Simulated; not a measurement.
Exchange energies: the exact (Fock) value of the Kohn-Sham orbitals and density-functional approximations, in hartree. Species: Rg [Rn] 5f14 6d10 7s1; In2+ [Kr] 4d10 5s1; As [Ar] 3d10 4s2 4p3. All-electron calculation, non-relativistic Kohn-Sham, exchange-only B88, spin-polarised, spherical densities, point nucleus. Program: a radial shooting solver on a logarithmic mesh with Libxc functionals. Every spin shell is full or empty, so the densities are truly spherical. Functionals are evaluated on that one density, not self-consistently.

[
 {"functional": "exact", "Rg": "-586.847", "In2+": "-153.332", "As": "-81.3525"},
 {"functional": "LDA", "Rg": "-567.52", "In2+": "-145.82", "As": "-76.792"},
 {"functional": "PBE", "Rg": "-584.79", "In2+": "-152.67", "As": "-81.123"},
 {"functional": "revPBE", "Rg": "-585.16", "In2+": "-152.90", "As": "-81.285"},
 {"functional": "RPBE", "Rg": "-585.31", "In2+": "-152.98", "As": "-81.347"},
 {"functional": "PW86", "Rg": "-583.81", "In2+": "-153.05", "As": "-81.537"},
 {"functional": "OPTX", "Rg": "-600.01", "In2+": "-155.20", "As": "-82.102"},
 {"functional": "WC", "Rg": "-583.54", "In2+": "-152.00", "As": "-80.639"},
 {"functional": "AM05", "Rg": "-568.36", "In2+": "-146.35", "As": "-77.183"},
 {"functional": "B86b", "Rg": "-586.54", "In2+": "-153.33", "As": "-81.522"},
 {"functional": "APBE", "Rg": "-587.76", "In2+": "-153.81", "As": "-81.829"},
 {"functional": "TPSS", "Rg": "-583.79", "In2+": "-152.91", "As": "-81.401"},
 {"functional": "revTPSS", "Rg": "-581.59", "In2+": "-151.93", "As": "-80.814"},
 {"functional": "Tao-Mo", "Rg": "-581.90", "In2+": "-152.10", "As": "-80.935"},
 {"functional": "TASK", "Rg": "-577.35", "In2+": "-149.91", "As": "-79.371"}
]

Time and hardware: 3 timed runs behind this took 0.21 to 0.4 s of wall time each, on one thread (processor not recorded).
